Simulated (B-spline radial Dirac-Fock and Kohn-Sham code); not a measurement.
# Compton profile of Md⁵¹⁺

System: mendelevium as Md⁵¹⁺, configuration 1s2 2s2 2p6 3s2 3p6 3d10 4s2 4p6 4d10 4f4.

These are calculated numbers from a B-spline atomic structure program; the model is the impulse approximation on relativistic Hartree-Fock (Dirac-Fock) wave functions, averaged over the configuration. pz is in atomic units of momentum; subshell profiles are per electron, for a selection of subshells; open shells are spread over both j values by their weights.

```
 pz   J total   J 3p1/2   J 3d5/2   J 4f7/2
  0     1.799    0.0291    0.0222    0.0351
0.8     1.793    0.0291    0.0222    0.0351
  1     1.789    0.0291    0.0222    0.0351
1.2     1.785    0.0291    0.0222    0.0351
1.4     1.780    0.0291    0.0222    0.0351
1.6     1.774    0.0291    0.0222    0.0351
1.8     1.767    0.0291    0.0222    0.0351
  2     1.759    0.0291    0.0222    0.0351
2.5     1.735    0.0291    0.0222    0.0351
  3     1.706    0.0290    0.0222    0.0351
  4     1.628    0.0289    0.0222    0.0351
  5     1.528    0.0285    0.0221    0.0349
  7     1.278    0.0273    0.0220    0.0337
 10    0.8986    0.0235    0.0212    0.0277
 15    0.5133    0.0143    0.0175    0.0131
 20    0.3264   0.00654    0.0121   0.00457
 30    0.1458   0.00131   0.00402  0.000475
 40   0.07269   0.00104   0.00114  5.79e-05
 60   0.02443  0.000670  0.000102  1.73e-06
100  0.006118  0.000127  2.32e-06    < 1e-6
```

J(0) = 1.799. The 4d5/2 subshell gives the largest part, 16 %.

Mean momentum ⟨p⟩ by subshell (a.u.): 1s1/2 135, 2s1/2 47.9, 2p1/2 61.5, 2p3/2 46.2, 3s1/2 23.4, 3p1/2 27.8, 3p3/2 23.3, 3d3/2 27.9, 3d5/2 26.6, 4s1/2 13.4, 4p1/2 15.1, 4p3/2 13.4, 4d3/2 15.2, 4d5/2 14.7, 4f5/2 16.5, 4f7/2 16.3.
